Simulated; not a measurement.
Consider the redistribution: `[CH3][GeH]([F])[SiH3]` + `F[CH]([AlH2])[SiH3]` → `[F][GeH]([AlH2])[SiH3]` + `CC(F)[SiH3]`.

Gas-phase electronic energies from the program, PBE0-D4/def2-TZVP geometries. CCSD(T)/CBS adds triple-zeta CCSD(T) − MP2 to the extrapolated MP2 energy (def2 sets, frozen cores). Functionals use def2-TZVPP. For Ge outer-core shells are correlated without core-valence functions, which leaves a few kJ/mol of doubt a bond. Scalar relativity is left out up to krypton.

```json
{"level": "PBE0", "ΔE (eV)": "-0.18"}
{"level": "HF/CBS(def2)", "ΔE (eV)": "-0.16"}
```

**Question.** What does CCSD(T)/CBS give? (Best estimate.)

**Answer.** Computed: -0.10 eV. The listed levels differ from it by -0.08, -0.06 eV.

Largest T1 diagnostic among the species: 0.013.

In def2-TZVPP, CCSD(T) changes the Hartree–Fock value by +0.07 eV (the triples alone add +0.01 eV) and MP2 changes it by +0.13 eV.

CCSD(T)/CBS has its own doubt, a few kJ/mol and more with outer-core shells, so smaller differences from it don't rank the levels.

Wall-clock times of runs on species here (10 to 11 atoms): PBE0-D4/def2-TZVPP single point (4 runs), 3.6 to 4.5 s each; CCSD(T)/def2-TZVPP single point (4 runs), 1.9 to 7.9 min each. They ran on 2 to 4 threads of Arm Neoverse V1. The hosts were shared with other jobs. The program was a development build.
